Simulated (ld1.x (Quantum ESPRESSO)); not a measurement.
## mendelevium: excitation energies, all-electron against TM

Md, norm-conserving Troullier–Martins (Kleinman–Bylander form), made with ld1.x (Quantum ESPRESSO) 7.5 (LDA (PZ), fully relativistic). Core [Xe] 4f14 5d10 5f12, reference 6s2 6p6 6d1 7s1 7p0 (charge +1). Waves: 6s (bound): rc 1.95 bohr; 6p (bound): rc 2.50 bohr; 6d (bound): rc 3.05 bohr. Local part: the d channel. Core correction: a·sin(br)/r model core, default radius (core density twice the valence density).

Open shells are filled in proportion to 2j + 1 (rel_dist='average').

Occupied shells without a wave of their own: 7s. They enter only through the test configuration that unscreens the potential, and ld1.x also counts them in the model core charge.

Energies are relative to the spin-unpolarised reference configuration 6s2 6p6 6d1 7s1 7p0; without spin polarisation the order of configurations can differ from experiment. The d channel is local and has no spin–orbit splitting in the pseudo-atom.

ld1.x takes every shell without a wave as core, so the model core holds the 7s electrons as well and exchange and correlation see them twice. This cancels in the reference configuration, but the file is broken for other ones, and its errors say nothing about a proper core correction.

```
valence configuration  charge  ΔE all-electron (eV)  error AE − PS (meV)
  6s2 6p6 6d1 7s2 7p0       0                -7.991                +1102
  6s2 6p6 6d1 7s0 7p0      +2                14.123                -2065
  6s2 6p6 6d0 7s0 7p0      +3                33.409                -3046
  6s2 6p6 6d0 7s2 7p0      +1                -3.006                +1557
  6s2 6p6 6d2 7s0 7p0      +1                 3.196                -1507
  6s2 6p6 6d0 7s2 7p1       0                -7.129                +1398
6s2 6p6 6d1 7s1.5 7p0    +0.5                -4.721                 +642
```

Levels in the configuration 6s2 6p6 6d0 7s0 7p0:

```
   level  all-electron (eV)  pseudo (eV)
6s j=1/2            -91.807      -93.808
6p j=1/2            -67.153      -68.974
6p j=3/2            -50.372      -51.928
```

These tests converged, but a pseudo level misses the all-electron one widely, so the file describes the atom poorly there or has found another state: 6s2 6p6 6d1 7s0 7p0: empty 7s by 2.7 eV; 6s2 6p6 6d0 7s0 7p0: empty 7s by 3.9 eV (a node warning on the way).

The potential misses its own reference levels by up to 1.5 eV, so it is not fit for use.

The run behind this needed 2.9 s of wall time on one thread (processor not recorded).
